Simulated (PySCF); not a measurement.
Isomers of C6H13P.

All values: wB97X-D/def2-SVPD (PySCF) at GFN2-xTB geometries, gas phase, one conformer each. Core orbitals are frozen in the response; Δα² is half the sum of the squared differences of the principal polarisabilities.

**Question.** Rank by polarisability anisotropy Δα, highest first.
A. `[CH2:1]=[C:2]([CH3:3])[PH:4][CH:5]([CH3:6])[CH3:7]` with C1–C2–P4–C5 111°, C2–P4–C5–C6 -50°
B. `[CH3:1][CH2:2][P:3]1[CH2:4][CH2:5][CH2:6][CH2:7]1` with C1–C2–P3–C4 -172°, C2–P3–C4–C5 85°, P3–C4–C5–C6 39°, C4–C5–C6–C7 -50°, C5–C6–C7–P3 37°
C. `[CH2:1]=[P:2]([CH3:3])([CH3:4])[CH:5]1[CH2:6][CH2:7]1` with C1–P2–C5–C6 -33°
D. `[CH2:1]=[C:2]([CH3:3])[PH:4][CH2:5][CH2:6][CH3:7]` with C1–C2–P4–C5 -36°, C2–P4–C5–C6 -159°, P4–C5–C6–C7 -177°
E. `[CH3:1][C@@H:2]1[CH2:3][CH2:4][C@@H:5]([CH3:6])[PH:7]1` with C1–C2–C3–C4 -152°, C2–C3–C4–C5 49°, C3–C4–C5–C6 -169°, C4–C5–P7–C2 24°

**Answer.** D (5.35 Å³), A (4.20 Å³), E (3.64 Å³), B (3.19 Å³), C (2.67 Å³).

**Question.** Rank by mean static polarisability, highest first.
A. `[CH2:1]=[P:2]([CH3:3])([CH3:4])[CH:5]1[CH2:6][CH2:7]1` with C1–P2–C5–C6 -33°
B. `[CH2:1]=[C:2]([CH3:3])[PH:4][CH2:5][CH2:6][CH3:7]` with C1–C2–P4–C5 -36°, C2–P4–C5–C6 -159°, P4–C5–C6–C7 -177°
C. `[CH2:1]1[CH2:2][CH2:3][CH2:4][PH:5][CH2:6][CH2:7]1` with C7–C1–C2–C3 -101°, C1–C2–C3–C4 54°, C2–C3–C4–P5 36°, C3–C4–P5–C6 -89°
D. `[CH3:1][C@@H:2]1[CH2:3][CH2:4][C@@H:5]([CH3:6])[PH:7]1` with C1–C2–C3–C4 -152°, C2–C3–C4–C5 49°, C3–C4–C5–C6 -169°, C4–C5–P7–C2 24°

**Answer.** B (14.89 Å³), A (14.56 Å³), D (14.02 Å³), C (13.77 Å³).

All values together:

| SMILES | μ (D) | HOMO (eV) | LUMO (eV) | α (Å³) | Δα (Å³) |
| --- | --- | --- | --- | --- | --- |
| C[C@@H]1CC[C@@H](C)P1 | 1.52 | -8.60 | 2.23 | 14.02 | 3.64 |
| CCP1CCCC1 | 1.52 | -8.18 | 2.38 | 13.99 | 3.19 |
| C1CCCPCC1 | 1.38 | -8.49 | 2.28 | 13.77 | 2.58 |
| C=C(C)PCCC | 1.08 | -8.36 | 1.91 | 14.89 | 5.35 |
| C=P(C)(C)C1CC1 | 3.41 | -7.06 | 2.14 | 14.56 | 2.67 |
| C=C(C)PC(C)C | 1.33 | -8.33 | 1.77 | 14.75 | 4.20 |

Conformers: `[CH3:1][C@@H:2]1[CH2:3][CH2:4][C@@H:5]([CH3:6])[PH:7]1` with C1–C2–C3–C4 -152°, C2–C3–C4–C5 49°, C3–C4–C5–C6 -169°, C4–C5–P7–C2 24°; `[CH3:1][CH2:2][P:3]1[CH2:4][CH2:5][CH2:6][CH2:7]1` with C1–C2–P3–C4 -172°, C2–P3–C4–C5 85°, P3–C4–C5–C6 39°, C4–C5–C6–C7 -50°, C5–C6–C7–P3 37°; `[CH2:1]1[CH2:2][CH2:3][CH2:4][PH:5][CH2:6][CH2:7]1` with C7–C1–C2–C3 -101°, C1–C2–C3–C4 54°, C2–C3–C4–P5 36°, C3–C4–P5–C6 -89°; `[CH2:1]=[C:2]([CH3:3])[PH:4][CH2:5][CH2:6][CH3:7]` with C1–C2–P4–C5 -36°, C2–P4–C5–C6 -159°, P4–C5–C6–C7 -177°; `[CH2:1]=[P:2]([CH3:3])([CH3:4])[CH:5]1[CH2:6][CH2:7]1` with C1–P2–C5–C6 -33°; `[CH2:1]=[C:2]([CH3:3])[PH:4][CH:5]([CH3:6])[CH3:7]` with C1–C2–P4–C5 111°, C2–P4–C5–C6 -50°.

Cost: 6 timed runs behind this (TDDFT wB97X-D/def2-SVPD; inputs of 20 atoms) took 53 to 70 s of wall time each (median 56 s), on one thread of various Arm Neoverse and Intel Xeon processors (where recorded). Some hosts were shared, so the times are rough.
